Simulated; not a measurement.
An input meant for trans-NiH(PF3)2F (NiP2HF7) (charge 0, singlet).

```yaml
crystal:
  periodic: [false, false, false]
  atoms:
    - {symbol: Ni, position_ang: [-0.087351, -0.001223, 0.000913]}
    - {symbol: H, position_ang: [1.372633, 0.002386, 0.064344]}
    - {symbol: P, position_ang: [0.048407, 2.073653, 0.014243]}
    - {symbol: F, position_ang: [-0.568828, 2.854156, -1.235030]}
    - {symbol: F, position_ang: [1.462801, 2.812595, 0.087328]}
    - {symbol: F, position_ang: [-0.692101, 2.849863, 1.197366]}
    - {symbol: F, position_ang: [-1.891124, 0.000562, -0.076141]}
    - {symbol: P, position_ang: [0.068146, -2.074017, -0.009575]}
    - {symbol: F, position_ang: [-0.646538, -2.869690, 1.176879]}
    - {symbol: F, position_ang: [1.491589, -2.797512, 0.036776]}
    - {symbol: F, position_ang: [-0.557623, -2.850754, -1.257112]}
basis:
  gaussian: {orbitals: ANO-RCC-VTZP, fitting: {mean_field: cc-pVTZ-jkfit}, nuclear_model: gaussian}
hamiltonian: {xc: {name: BHLYP}, dispersion: d3bj}
scf: {lower_state_search: off}
```

```sh
$ dft run in.yaml --threads 4 --pin off --events-out ev --progress --plain --max-ram 8704MiB
```

Output, abridged:

```
Functional definition: BHLYP
Error: [file] the basis set cc-pVTZ-JKFIT has no functions for Ni
```

DK, ANO-RCC and x2c sets are all-electron and run with scalar relativity unless a key says otherwise.

Time and hardware: the calculation behind this (11 atoms in its input) lasted 0.15 s of wall time on 4 threads of Intel Xeon Platinum 8175M. The host was shared, so the time is rough. The program was a development build.
